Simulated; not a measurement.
Program: an electronic-structure code.

Input file:

```yaml
crystal:
  periodic: [false, false, false]
  atoms:
    - { symbol: B, position_ang: [0.060902, -0.278058, 0.111224] }
    - { symbol: H, position_ang: [0.287422, 0.66413, 0.811659] }
    - { symbol: Cl, position_ang: [1.541617, -0.755309, -0.901836] }
    - { symbol: Cl, position_ang: [-1.479499, -0.058115, -0.880688] }
    - { symbol: "N", position_ang: [-0.203135, -1.555035, 1.060361] }
    - { symbol: H, position_ang: [-0.497577, -2.32052, 0.450506] }
    - { symbol: Si, position_ang: [1.246642, -2.045705, 2.066114] }
    - { symbol: H, position_ang: [1.998789, -3.060013, 1.305112] }
    - { symbol: H, position_ang: [2.01142, -0.824478, 2.373316] }
    - { symbol: H, position_ang: [0.672334, -2.640705, 3.299229] }
    - { symbol: H, position_ang: [-1.013415, -1.341191, 1.642002] }
basis:
  gaussian: { orbitals: def2-mTZVP }
hamiltonian:
  xc: pbe0
neb:
  order_check: false
  images: 7
  f_tol: 0.05
  max_iterations: 8
  final_atoms:
    - { symbol: B, position_ang: [0.27292164, -0.91215532, -0.40294002] }
    - { symbol: H, position_ang: [-1.352061, 1.00988068, 2.30997816] }
    - { symbol: Cl, position_ang: [1.17614294, 0.54320495, 0.05104341] }
    - { symbol: Cl, position_ang: [-0.83570915, -0.83479728, -1.77837595] }
    - { symbol: "N", position_ang: [0.44650634, -2.08827017, 0.32171297] }
    - { symbol: H, position_ang: [-0.09575981, -2.88514089, 0.01147546] }
    - { symbol: Si, position_ang: [1.49249082, -2.3527514, 1.71703955] }
    - { symbol: H, position_ang: [1.3027041, -3.77780953, 2.08662768] }
    - { symbol: H, position_ang: [2.91157332, -2.10487519, 1.36773346] }
    - { symbol: H, position_ang: [1.09766275, -1.47982724, 2.84811177] }
    - { symbol: H, position_ang: [-1.79097196, 0.6675424, 2.80459251] }
  initial_path: idpp
  relax_end_points: true
```

Run as:

```bash
$ dft run input.yaml --threads 4 --pin off --max-ram 5120MiB --backend cpu --events-out ev --progress --plain --runs-dir out
```

Question: Does this input run?

Answer: The input was rejected before any iteration.

```
Error: invalid value for `basis.gaussian`: such a run doesn't read neb.relax_end_points; remove what it names
```

Cost: the PBE0/def2-mTZVP path search behind this (11 atoms in its input) lasted 0.02 s of wall time on 4 threads of Arm Neoverse V1. The host was shared, and the program was a development build.
